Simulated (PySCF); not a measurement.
Species: In(CO)Cl3, CCl3InO.
Cartesian coordinates in Å at the PBE0-D3(BJ)/def2-SVP level; atoms count from 1:
```
atom  x, y, z in Å
In1    0.111   -0.150   -0.941
C2    -0.152    0.192    1.599
O3    -0.343    0.414    2.682
Cl4    2.426    0.060   -1.082
Cl5   -1.184    1.754   -1.310
Cl6   -0.859   -2.269   -0.949
```

The calculation used TDDFT wB97X-D/def2-SVPD, vertical, gas phase, core orbitals frozen in the response, def2 core potentials past Kr in PySCF 2.14.0, density-fitted response routines. Spin–orbit coupling is left out. Note that the optimisation stopped short of convergence; the values belong to its last geometry.

Ground-to-excited transition dipoles (e·a0, same axes as the geometry; the sign carries no meaning), for the states with f of 0.002 or more among the lowest 10:

```tsv
state	E (eV)	μx	μy	μz
S4	5.736	-0.634	0.287	-0.013
S5	5.749	-0.291	-0.629	0.040
S6	5.976	-0.005	0.048	0.607
S10	6.720	0.045	-0.010	-0.136
```

Question: Work out the oscillator strengths.

Answer: f = (2/3) ΔE |μ|² with ΔE in hartree (27.2114 eV).

```
state  |μ|² (au)  |μ| (D)      f
   S4      0.485     1.77  0.068
   S5      0.482     1.77  0.068
   S6      0.370     1.55  0.054
  S10      0.021     0.37  0.003
```

Question: What angle do the transition dipoles of S5 and S6 make?

Answer: |cos θ| = |μa·μb| / (|μa| |μb|) = 0.01, so θ ≈ 89° (taken between 0 and 90°, since the signs are arbitrary).

Question: How is the summed strength of these states shared among x, y and z?

Answer: (2/3) Σ ΔE μα² gives 0.069 for x, 0.068 for y and 0.057 for z, 0.194 in all.

The vertical ionisation energy (ΔSCF) is 11.54 eV, 4.82 eV above S10.

Run time: the TDDFT wB97X-D/def2-SVPD run behind this (6 atoms in its input) took 3.2 min on one thread (processor not recorded).
